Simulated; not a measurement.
Values are calculated unless marked as measured or tabulated.
Species: Pb XXI. Configuration: [Kr] 4d10 4f14 5s2.

Code: a radial shooting solver on a logarithmic mesh with Libxc functionals. Model: Dirac Kohn-Sham, LB94 model potential, spin-unpolarised, spherical densities, finite nucleus; Fermi nuclear charge, rms radius 5.5012 fm.

Energy parts (eV):
kinetic: 659241.51
electron-nucleus: -1402038.06
Hartree: 187712.63
(The LB94 potential has no energy functional, so no total or exchange-correlation energy is given.)

Orbitals (lengths in bohr, moments of r in powers of bohr; r(max) is where P^2 peaks):
orbital  occ.  eigenvalue (eV)    r(max)  <1/r>  small-component weight
1s1/2       2        -88701.18  0.009839  101.3                9.80e-02
2s1/2       2        -16275.11   0.05732  25.08                2.26e-02
2p1/2       2        -15670.24   0.04188  25.08                2.28e-02
2p3/2       4        -13462.91   0.04963  20.01                2.00e-02
3s1/2       2        -4276.756    0.1613  9.198                7.61e-03
3p1/2       2        -3999.186    0.1501  9.128                7.58e-03
3p3/2       4        -3506.352    0.1657  7.801                6.78e-03
3d3/2       4        -3044.370    0.1285  7.708                6.68e-03
3d5/2       6        -2939.083    0.1328  7.413                6.47e-03
4s1/2       2        -1328.670    0.3620  3.912                2.63e-03
4p1/2       2        -1207.961    0.3591  3.813                2.55e-03
4p3/2       4        -1086.779    0.3909  3.351                2.23e-03
4d3/2       4        -888.0486    0.3814  3.171                2.05e-03
4d5/2       6        -865.1011    0.3911  3.068                1.97e-03
4f5/2       6        -606.8080    0.3423  2.778                1.66e-03
4f7/2       8        -601.3634    0.3467  2.740                1.63e-03
5s1/2       2        -580.7295    0.7512  1.827                9.16e-04

The highest occupied level is 5s1/2 at -580.73 eV. The density falls to 0.001 e/bohr^3 at r = 1.61 bohr. The electron density at the nucleus is 2.739e+06 e/bohr^3.

The run behind this took 0.1 s of wall time on one thread (processor not recorded).
